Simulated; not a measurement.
Results of a calculation; reference values are marked as such.
Excited configurations of Rf3+: one electron is placed in a higher orbital outside [Rn] 5f14. The ground configuration is [Rn] 5f14 7s1. Level of theory: Dirac Kohn-Sham, BLYP, spin-unpolarised, spherical densities, point nucleus; open shells are shared between the two j in proportion to 2j + 1 (a radial shooting solver on a logarithmic mesh with Libxc functionals). Excitation = E - E(ground); binding = E(ion) - E, where the ion is the core of charge +4; n* = 4/sqrt(2 binding) in atomic units, and the quantum defect is n - n*. Eigenvalue and <r> are those of j = l + 1/2.

| outer orbital | excitation (eV) | binding (eV) | n* | quantum defect | eigenvalue (eV) | <r> (bohr) |
|---|---|---|---|---|---|---|
| 6d | 1.553 | 30.706 | 2.663 | 3.337 | -24.986 | 2.226 |
| 6f | 18.220 | 14.039 | 3.938 | 2.062 | -11.571 | 4.312 |
| 7p | 8.482 | 23.778 | 3.026 | 3.974 | -19.489 | 3.552 |
| 7d | 16.991 | 15.269 | 3.776 | 3.224 | -13.132 | 4.840 |

Estimate the row for 7f.

Answer. excitation (eV) 22.948; binding (eV) 9.312; n* 4.835; quantum defect 2.165; eigenvalue (eV) -7.989; <r> (bohr) 7.485. The Delta-SCF ionisation energy is 32.260 eV (NIST Atomic Spectra Database: 31.87 eV, theoretical). Self-interaction in the functional shifts the binding energies and quantum defects, so they are the method's values and not measured ones. Spin polarisation and multiplet splitting are left out, so open shells lie too high by an amount that depends on their filling.

Beside tabulated values, note that spin-unpolarised runs miss the spin-polarisation part of the exchange energy of open shells.

Cost: 7 timed runs behind this took 0.23 to 0.33 s of wall time each (median 0.26 s), on one thread (processor not recorded).
